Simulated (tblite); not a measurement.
Species: C5H9NO (charge +1 and doublet state).
Structure used (GFN2-xTB), in Å, numbered top down from 1:
```
atom  x, y, z in Å
C1     2.7010   -0.0251    0.2323
C2     1.4766    0.5237   -0.4107
O3     1.4015    1.2266   -1.3710
N4     0.2784    0.1159    0.2550
C5    -0.9490    0.3283   -0.2971
C6    -2.2038    0.2206    0.5908
C7    -1.9974   -0.8289   -0.4043
H8     2.6767   -1.1130    0.2718
H9     3.5751    0.2887   -0.3334
H10    2.7792    0.3536    1.2517
H11    0.3640   -0.5006    1.0594
H12   -0.9217    1.0410   -1.1176
H13   -2.9275    1.0030    0.4007
H14   -2.0441   -0.0004    1.6369
H15   -1.6624   -1.8064   -0.0862
H16   -2.5541   -0.8180   -1.3309
```

Computed values, GFN2-xTB/tblite, gas phase, harmonic and unscaled. The method is semi-empirical: single wavenumbers can be off by several per cent or more. One conformer, not necessarily the lowest. Open shells enter through the occupations alone, without spin polarisation, and single modes of such species can be off by tens of per cent.

Harmonic wavenumbers (cm⁻¹): 67.8, 83.9, 90.1, 164.4, 313.8, 333.0, 393.7, 523.5, 547.4, 602.5, 660.0, 755.0, 827.2, 869.5, 887.4, 943.0, 983.0, 987.6, 1004.4, 1039.7, 1051.9, 1069.3, 1121.3, 1194.1, 1231.2, 1254.3, 1348.4, 1367.2, 1378.7, 1406.0, 1424.1, 1446.4, 1766.0, 3008.8, 3019.9, 3026.0, 3058.4, 3064.7, 3071.5, 3090.5, 3106.3, 3336.3.

A = 6628, B = 1470, C = 1341 MHz; mass 99.068 u (most abundant isotopes); point group C1, symmetry number 1; spin multiplicity 2.

**Question.** Zero-point energy?

**Answer.** ½Σν̃ = 28459 cm⁻¹ = 81.37 kcal/mol.

**Question.** Entropy at 298.15 K, 1 bar (ideal gas, RRHO, classical rotation)?

**Answer.** Translation 39.72, rotation 27.60, vibration 21.35, spin (R ln 2) 1.38: S = 90.0 cal/(mol K).

**Question.** And Cp and H(298.15 K) − H(0)?

**Answer.** Cp = 31.21 cal/(mol K), of which vibrations give 23.26 (their classical limit is 42 R = 83.5); H(298.15 K) − H(0) = 5.74 kcal/mol without the zero-point energy, 3.37 from vibrations.

**Question.** What must be added to the electronic energy to get the Gibbs energy at 298.15 K and 1 bar?

**Answer.** ZPE + [H(298.15 K) − H(0)] − T·S = 81.37 + 5.74 − 26.85 = 60.26 kcal/mol.

**Question.** How do the functions run with temperature in this model?

**Answer.** 
| T (K) | S (cal/(mol K)) | Cp (cal/(mol K)) | H − H(0) (kcal/mol) | G − H(0) (kcal/mol) | ln q(vib) |
| --- | --- | --- | --- | --- | --- |
| 150 | 73.4 | 19.1 | 2.05 | -8.96 | 2.24 |
| 250 | 84.9 | 27.0 | 4.34 | -16.90 | 4.14 |
| 400 | 100.5 | 39.9 | 9.37 | -30.81 | 7.02 |
| 600 | 119.3 | 53.1 | 18.76 | -52.83 | 10.94 |
| 900 | 143.4 | 65.3 | 36.67 | -92.35 | 16.65 |

q(vib) and H(0) count from the zero-point level.

**Question.** Which modes carry the vibrational entropy at 298.15 K?

**Answer.** 67.8 cm⁻¹: 4.22; 83.9 cm⁻¹: 3.80; 90.1 cm⁻¹: 3.66; 164.4 cm⁻¹: 2.50; 313.8 cm⁻¹: 1.34; 333.0 cm⁻¹: 1.25 cal/(mol K); the other 36 give 4.60 together.

Hindered rotation and anharmonicity are outside this model. Other conformers, if any are populated, would add a mixing term that is left out. The structure is chiral; the term R ln 2 for an equal mix with its mirror image is left out.

Time: 0.43 s. Hardware: an Arm Neoverse V1 with one thread, shared host with 32 logical CPUs at a one-minute load of 30. This covers the Hessian and the dipole derivatives.
